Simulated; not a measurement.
Results of a calculation; reference values are marked as such.
Initial-state core-level shifts of neutral curium when its valence configuration changes from [Rn] 5f7 6d1 7s2. Level of theory: Dirac Kohn-Sham, PBEsol, spin-unpolarised, spherical densities, finite nucleus; open shells are shared between the two j in proportion to 2j + 1; Fermi nuclear charge, rms radius 5.8153 fm (a radial shooting solver on a logarithmic mesh with Libxc functionals). Shifts are changes of the shell-averaged eigenvalues in eV (positive: less bound); the change of the density at the nucleus, which sets a Mossbauer isomer shift, is in e/bohr^3, on a base of 8.659e+06.

| valence | 2s | 2p | 3p | 3d | density at nucleus |
|---|---|---|---|---|---|
| 5f7 6d1 7s1 7p1 | -1.508 | -1.508 | -1.501 | -1.501 | -190.5 |
| 5f7 6d1.5 7s1.5 | +0.388 | +0.388 | +0.380 | +0.383 | -114.9 |
| 5f7 6d0.5 7s2 7p0.5 | -1.250 | -1.249 | -1.237 | -1.240 | +32.7 |
| 5f7 6d1.5 7s0.5 7p1 | -1.061 | -1.061 | -1.063 | -1.060 | -308.8 |
| 5f7 7s2 7p1 | -2.556 | -2.555 | -2.528 | -2.534 | +68.7 |
| 5f7.5 7s2 7p0.5 | +1.225 | +1.215 | +1.393 | +1.384 | -60.4 |
| 5f8 6d1 7s1 | +5.052 | +5.034 | +5.326 | +5.318 | -362.6 |
| 5f7.5 6d1.5 7s1 | +2.954 | +2.944 | +3.095 | +3.093 | -296.5 |
| 5f7.5 6d1 7s1.5 | +2.716 | +2.706 | +2.863 | +2.859 | -196.0 |

Timing: 10 timed runs behind this needed 0.2 to 0.23 s of wall time each (median 0.21 s), on one thread (processor not recorded).
